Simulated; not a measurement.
C5H12MoO3⁺, that is Mo(CtBu)(OH)3 with one electron fewer. Charge 1, multiplicity 2. Geometry PBE-D4/def2-SVP, that of the neutral singlet; atoms count from 1.

```xyz
21

Mo   -1.478   -1.576    0.558
C    -0.334   -0.353    0.113
C     0.667    0.700   -0.224
C     0.024    1.720   -1.190
C     1.093    1.405    1.085
C     1.891    0.033   -0.892
H    -0.291    1.231   -2.135
H     0.752    2.520   -1.444
H    -0.867    2.192   -0.731
H     1.839    2.198    0.866
H     1.547    0.683    1.792
H     0.221    1.872    1.585
H     1.601   -0.482   -1.830
H     2.347   -0.718   -0.217
H     2.658    0.797   -1.137
O    -2.463   -0.675    1.941
H    -3.213   -1.220    2.261
O    -0.303   -2.997    1.104
H    -0.803   -3.812    1.323
O    -2.513   -1.981   -0.985
H    -2.374   -1.539   -1.842
```

In the def2 sets Mo takes a core potential; there is no spin–orbit coupling.

Q: Estimate the Mulliken populations from the PBE0/def2-TZVP orbitals of the program.

A: 
```tsv
atom	charge (e)	spin (α − β)	d electrons
Mo1	1.06	0.24	3.87
C2	0.34	0.50	–
C3	0.04	0.01	–
C4	-0.39	0.02	–
C5	-0.39	0.01	–
C6	-0.38	0.04	–
H7	0.14	0.00	–
H8	0.18	0.00	–
H9	0.16	0.00	–
H10	0.17	0.00	–
H11	0.16	0.00	–
H12	0.16	0.00	–
H13	0.15	0.00	–
H14	0.17	0.00	–
H15	0.18	0.01	–
O16	-0.62	0.08	–
H17	0.37	0.01	–
O18	-0.62	0.08	–
H19	0.37	0.01	–
O20	-0.63	0.01	–
H21	0.38	0.00	–
```
Mulliken values and Mayer orders depend strongly on the basis.

Q: Where does the spin sit?

A: Summed by element: Mo 0.24, C 0.57, H 0.02, O 0.17, of 1 unpaired in all. Largest on single atoms: C2 0.50, Mo1 0.24, O16 0.08.

Q: And the Mayer bond orders between bonded heavy atoms (over 0.3)?

A: Mo1–C2 1.96 (1.73 Å); Mo1–O16 1.34 (1.92 Å); Mo1–O18 1.34 (1.92 Å); Mo1–O20 1.24 (1.90 Å); C2–C3 0.97 (1.49 Å); C3–C4 0.94 (1.55 Å); C3–C5 0.97 (1.55 Å); C3–C6 0.93 (1.55 Å).
